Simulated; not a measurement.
Species: Ra L. Configuration: [Kr] 4d3. All-electron calculation, non-relativistic Kohn-Sham, PBE, spin-polarised, spherical densities, point nucleus; open shells are filled with parallel spins first (spin-orbit coupling, left out, can overturn this in heavy ions); relativity is left out, which matters for an element this heavy. Program: a radial shooting solver on a logarithmic mesh with Libxc functionals.

Normalised radial functions P(r) = r R(r), r in bohr:

| r | 4p down | 4d up |
|---|---|---|
| 0.00189 | 0.0134 | 0.0002 |
| 0.002131 | 0.0169 | 0.0002 |
| 0.002403 | 0.0212 | 0.0003 |
| 0.002709 | 0.0266 | 0.0005 |
| 0.003055 | 0.0333 | 0.0006 |
| 0.003444 | 0.0416 | 0.0009 |
| 0.003883 | 0.0518 | 0.0013 |
| 0.004378 | 0.0644 | 0.0018 |
| 0.004936 | 0.0799 | 0.0026 |
| 0.005566 | 0.0987 | 0.0036 |
| 0.006275 | 0.1216 | 0.0051 |
| 0.007075 | 0.1491 | 0.0071 |
| 0.007978 | 0.1819 | 0.0100 |
| 0.008995 | 0.2207 | 0.0139 |
| 0.01014 | 0.2662 | 0.0192 |
| 0.01143 | 0.3189 | 0.0265 |
| 0.01289 | 0.3788 | 0.0365 |
| 0.01454 | 0.4458 | 0.0498 |
| 0.01639 | 0.5190 | 0.0677 |
| 0.01848 | 0.5967 | 0.0914 |
| 0.02083 | 0.6761 | 0.1224 |
| 0.02349 | 0.7528 | 0.1625 |
| 0.02628 | 0.8170 | 0.2100 |
| 0.02963 | 0.8707 | 0.2734 |
| 0.0334 | 0.8997 | 0.3516 |
| 0.03766 | 0.8938 | 0.4459 |
| 0.04246 | 0.8419 | 0.5566 |
| 0.04788 | 0.7342 | 0.6824 |
| 0.05398 | 0.5637 | 0.8194 |
| 0.06086 | 0.3287 | 0.9604 |
| 0.06862 | 0.0361 | 1.0943 |
| 0.07737 | -0.2968 | 1.2054 |
| 0.08724 | -0.6401 | 1.2742 |
| 0.09836 | -0.9521 | 1.2783 |
| 0.1109 | -1.1827 | 1.1951 |
| 0.125 | -1.2802 | 1.0064 |
| 0.141 | -1.2015 | 0.7029 |
| 0.159 | -0.9251 | 0.2905 |
| 0.1792 | -0.4617 | -0.2057 |
| 0.2021 | 0.1393 | -0.7405 |
| 0.2278 | 0.7923 | -1.2518 |
| 0.2569 | 1.3909 | -1.6711 |
| 0.2896 | 1.8314 | -1.9369 |
| 0.3266 | 2.0398 | -2.0099 |
| 0.3682 | 1.9942 | -1.8874 |
| 0.4151 | 1.7334 | -1.6070 |
| 0.4681 | 1.3431 | -1.2372 |
| 0.5278 | 0.9251 | -0.8563 |
| 0.595 | 0.5624 | -0.5284 |
| 0.6709 | 0.2984 | -0.2873 |
| 0.7564 | 0.1363 | -0.1356 |
| 0.8529 | 0.0527 | -0.0546 |
| 0.9616 | 0.0169 | -0.0185 |
| 1.084 | 0.0044 | -0.0051 |

4p down: eigenvalue -2857.8 eV, 2 radial nodes at r = 0.0696, 0.197 bohr, <r> = 0.343 bohr, 90 % of the charge inside 0.488 bohr. 4d up: eigenvalue -2667.2 eV, 1 radial node at r = 0.171 bohr, <r> = 0.330 bohr, 90 % of the charge inside 0.478 bohr.

The calculation behind this took 0.15 s on one thread (processor not recorded).
